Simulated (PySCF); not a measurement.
lithium atom (Li), doublet.

Input for PySCF:
```python
from pyscf import gto, scf, dft

mol = gto.Mole()
mol.atom = '''
    Li    0.000000    0.000000    0.000000
'''
mol.basis = 'aug-cc-pvdz'
mol.charge = 0
mol.spin = 1
mol.verbose = 4
mol.build()

mf = dft.UKS(mol)
mf.xc = 'r2scan'
mf.kernel()
mf.analyze()
```

What does this run give for the number of basis functions, <S^2>, HOMO energy, dipole moment, total energy?


| Item | Result |
|---|---|
| number of basis functions | 23 |
| <S^2> | 0.750 |
| HOMO energy | -3.27 eV |
| dipole moment | 0.00 D |
| total energy | -203.5093 eV |

These values belong to the state on which the SCF converged, which isn't shown to be the lowest.
